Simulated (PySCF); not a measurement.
Dipole moment (D) of eight silicon and germanium compounds: PBE beside HF, computed with PySCF for isolated molecules in the bases named; differences from unrounded values. The eight are the first of their class met in an unordered collection, after screening for sound electronic states; none was chosen by its value, except that the dipole had to exceed 0.05 D. Each molecule has one DFT geometry for both levels.

| molecule | basis | HF | PBE | difference |
|---|---|---|---|---|
| Cl3H3Si2, SMILES [SiH3][Si](Cl)(Cl)Cl | def2-TZVP | 1.81 | 1.52 | -0.29 |
| Si(F)2(NCO)(OH) (CHF2NO2Si), SMILES O=C=N[Si](F)(O)F | def2-TZVP | 2.33 | 2.10 | -0.23 |
| H8N2Si2, SMILES N[SiH](N)[SiH3] | def2-TZVP | 1.08 | 1.33 | 0.26 |
| FGeH₆NSi, SMILES F[SiH2][NH][GeH3] | def2-TZVP | 2.15 | 2.00 | -0.14 |
| Ge2H6S, SMILES [GeH3][S][GeH3] | def2-TZVP | 1.48 | 1.19 | -0.29 |
| CH4ClNOSi2, SMILES O[Si@@]1(Cl)N=C[SiH2]1 | def2-TZVP | 1.69 | 1.09 | -0.60 |
| H8N2OSi2, SMILES N[Si@@H](O)N[SiH3] | def2-TZVP | 1.93 | 1.85 | -0.08 |
| C2H5ClGeO, SMILES [Cl][GeH]1[CH2]O[CH2]1 | def2-TZVP | 1.23 | 1.13 | -0.10 |

PBE lies below HF in 7 and above it in 1 of the eight; the mean signed difference is -0.18 and the largest -0.60 D.
